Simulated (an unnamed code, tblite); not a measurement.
Forces on C12H24O18Sn6 (started as a model of: [RSn(O)(O2CR')]6, R = Me, R' = H) at its r2SCAN-D4/def2-SVP geometry. The state is a singlet with charge 0.

In the def2 sets Sn takes a core potential; there is no spin–orbit coupling. The xTB rows come from tblite. Single mean-field runs in def2-SVP are fitted with def2-universal-jkfit.

GFN2-xTB (tblite), largest force 1.55 eV/Å:

```xyz
60
positions Å, forces eV/Å
Sn    2.433   -0.364   -0.529    0.211   -0.222   -0.486
O     1.410    1.475   -0.617    0.357    0.265    0.042
Sn    0.091    2.404    0.741   -0.334    0.425   -0.192
O    -0.799    0.815    1.798    0.021    0.182    0.410
Sn   -0.111   -1.126    2.250   -0.377   -0.400    0.152
O     1.234   -1.591    0.697    0.320   -0.186    0.250
O     0.800   -0.815   -1.799   -0.021   -0.182   -0.410
Sn    0.111    1.126   -2.250    0.378    0.401   -0.153
O    -1.234    1.591   -0.697   -0.320    0.186   -0.249
Sn   -2.432    0.364    0.529   -0.211    0.222    0.486
O    -1.410   -1.475    0.617   -0.357   -0.265   -0.042
Sn   -0.091   -2.404   -0.741    0.334   -0.426    0.192
C     4.026    0.108    0.804    0.736    0.252    0.625
O     3.505    0.331   -2.316   -0.157    0.740   -1.347
O     1.865    1.274   -3.562    1.509   -0.349   -0.109
C     3.046    0.907   -3.335   -0.951   -0.270    1.029
O     3.365   -2.229   -1.215   -0.293   -1.462   -0.404
O     1.592   -3.616   -1.465    1.526    0.001   -0.269
C     2.813   -3.316   -1.519   -0.872    1.025    0.474
C     1.464    3.171    2.178    0.622    0.335    0.695
O     0.260    4.174   -0.548    0.074    0.461   -1.473
O     0.170    3.289   -2.631    0.044    1.384    0.668
C     0.248    4.233   -1.804   -0.096   -1.307    0.568
O    -1.592    3.616    1.466   -1.526   -0.001    0.269
O    -3.365    2.229    1.215    0.293    1.462    0.404
C    -2.812    3.317    1.519    0.871   -1.026   -0.475
C     1.216   -0.731    3.870    0.640    0.165    0.734
O    -1.865   -1.275    3.562   -1.507    0.351    0.110
O    -3.505   -0.331    2.316    0.157   -0.738    1.348
C    -3.046   -0.907    3.335    0.949    0.264   -1.032
O    -0.170   -3.290    2.630   -0.042   -1.388   -0.669
O    -0.259   -4.174    0.547   -0.071   -0.462    1.478
C    -0.247   -4.233    1.803    0.087    1.305   -0.569
C    -1.217    0.729   -3.869   -0.639   -0.167   -0.732
C    -4.027   -0.107   -0.804   -0.735   -0.251   -0.623
C    -1.463   -3.170   -2.179   -0.621   -0.335   -0.694
H     3.669    0.828    1.555    0.050   -0.213   -0.275
H     4.366   -0.817    1.290   -0.186    0.343   -0.296
H     4.842    0.554    0.219   -0.452   -0.275    0.190
H     3.783    1.122   -4.142   -0.119   -0.036    0.130
H     3.492   -4.120   -1.881   -0.109    0.133    0.057
H     1.024    4.078    2.615    0.142   -0.458   -0.320
H     1.627    2.420    2.964   -0.115    0.210   -0.288
H     2.408    3.411    1.670   -0.431   -0.079    0.120
H     0.311    5.254   -2.240   -0.005   -0.158    0.069
H    -3.491    4.120    1.882    0.109   -0.132   -0.057
H     0.821    0.112    4.454    0.063   -0.368   -0.266
H     1.264   -1.635    4.491   -0.131    0.416   -0.366
H     2.214   -0.495    3.476   -0.342   -0.104    0.058
H    -3.783   -1.122    4.142    0.119    0.037   -0.128
H    -0.311   -5.255    2.239    0.008    0.165   -0.072
H    -0.817   -0.106   -4.459   -0.065    0.365    0.268
H    -2.212    0.482   -3.474    0.338    0.107   -0.057
H    -1.276    1.637   -4.485    0.136   -0.415    0.361
H    -3.675   -0.839   -1.545   -0.047    0.215    0.272
H    -4.849   -0.537   -0.216    0.455    0.267   -0.191
H    -4.355    0.816   -1.302    0.180   -0.337    0.299
H    -1.019   -4.071   -2.624   -0.143    0.451    0.324
H    -2.404   -3.420   -1.670    0.429    0.083   -0.119
H    -1.635   -2.414   -2.959    0.117   -0.209    0.283
```

LDA (SPW92)/def2-SVP (unnamed code), largest force 0.62 eV/Å:

```
Sn -0.029 0.001 -0.008
O 0.011 0.038 -0.060
Sn -0.005 -0.026 -0.019
O -0.068 0.017 0.022
Sn 0.000 -0.003 -0.034
O 0.001 -0.071 -0.012
O 0.068 -0.017 -0.022
Sn 0.000 0.003 0.033
O -0.001 0.071 0.012
Sn 0.029 -0.001 0.008
O -0.011 -0.038 0.060
Sn 0.006 0.026 0.019
C -0.302 -0.113 -0.271
O -0.060 -0.024 0.011
O 0.009 -0.008 0.070
C -0.412 -0.110 0.444
O -0.063 0.026 -0.014
O 0.003 0.049 0.043
C -0.381 0.431 0.208
C -0.272 -0.149 -0.290
O -0.026 -0.062 -0.017
O 0.030 -0.045 0.044
C -0.052 -0.563 0.245
O -0.003 -0.049 -0.043
O 0.063 -0.026 0.014
C 0.382 -0.432 -0.209
C -0.279 -0.075 -0.320
O -0.008 0.010 -0.069
O 0.061 0.026 -0.010
C 0.410 0.104 -0.447
O -0.028 0.041 -0.045
O 0.028 0.061 0.024
C 0.043 0.560 -0.247
C 0.281 0.076 0.320
C 0.304 0.114 0.272
C 0.272 0.149 0.293
H -0.173 0.217 0.189
H 0.057 -0.280 0.103
H 0.191 0.111 -0.209
H 0.233 0.068 -0.256
H 0.215 -0.250 -0.119
H -0.167 0.245 0.091
H 0.001 -0.264 0.190
H 0.242 0.052 -0.188
H 0.025 0.332 -0.140
H -0.215 0.251 0.119
H -0.157 0.244 0.134
H -0.020 -0.284 0.143
H 0.275 0.063 -0.190
H -0.233 -0.066 0.257
H -0.021 -0.323 0.137
H 0.159 -0.243 -0.136
H -0.276 -0.067 0.191
H 0.018 0.287 -0.142
H 0.173 -0.224 -0.188
H -0.195 -0.109 0.211
H -0.055 0.282 -0.108
H 0.170 -0.245 -0.095
H -0.243 -0.056 0.190
H -0.004 0.268 -0.191
```

PBE0-D4/def2-SVP (unnamed code), largest force 0.47 eV/Å:

```
Sn -0.017 -0.009 -0.029
O -0.157 -0.130 -0.011
Sn -0.020 -0.006 -0.026
O 0.003 -0.077 -0.190
Sn -0.016 -0.021 -0.027
O -0.149 0.094 -0.103
O -0.003 0.077 0.190
Sn 0.016 0.021 0.026
O 0.149 -0.094 0.103
Sn 0.016 0.009 0.028
O 0.157 0.130 0.011
Sn 0.020 0.005 0.025
C -0.068 -0.009 -0.045
O -0.240 0.199 -0.325
O 0.406 -0.167 0.159
C -0.208 -0.050 0.221
O -0.273 -0.349 -0.089
O 0.421 0.188 0.009
C -0.193 0.208 0.109
C -0.059 -0.050 -0.046
O -0.006 -0.068 -0.453
O 0.032 0.270 0.355
C -0.036 -0.280 0.124
O -0.421 -0.188 -0.009
O 0.273 0.350 0.090
C 0.193 -0.209 -0.110
C -0.046 -0.014 -0.081
O -0.405 0.169 -0.158
O 0.241 -0.197 0.326
C 0.206 0.044 -0.225
O -0.029 -0.275 -0.356
O 0.008 0.066 0.460
C 0.026 0.278 -0.125
C 0.047 0.014 0.082
C 0.070 0.010 0.047
C 0.059 0.051 0.048
H 0.012 -0.028 -0.031
H -0.017 0.036 -0.019
H -0.036 -0.022 0.020
H -0.050 -0.015 0.053
H -0.046 0.058 0.020
H 0.015 -0.033 -0.018
H -0.007 0.028 -0.038
H -0.033 -0.007 0.019
H 0.001 -0.060 0.027
H 0.046 -0.057 -0.020
H 0.009 -0.023 -0.017
H -0.004 0.027 -0.018
H -0.034 -0.004 0.007
H 0.050 0.016 -0.052
H 0.003 0.068 -0.030
H -0.009 0.022 0.017
H 0.032 0.004 -0.007
H 0.004 -0.025 0.017
H -0.010 0.026 0.028
H 0.034 0.020 -0.018
H 0.016 -0.033 0.018
H -0.014 0.030 0.017
H 0.032 0.007 -0.017
H 0.007 -0.026 0.036
```

Time and hardware: 3 timed runs behind this (inputs of 60 atoms), on 1 to 4 threads of AMD EPYC 7R13, plus one NVIDIA H100 GPU for 2 of the runs. For example: PBE0-D4/def2-SVP single point in the unnamed code, 11 s on one NVIDIA H100 GPU, with 4 threads. The hosts and some GPUs were shared, and the unnamed code was a development build.
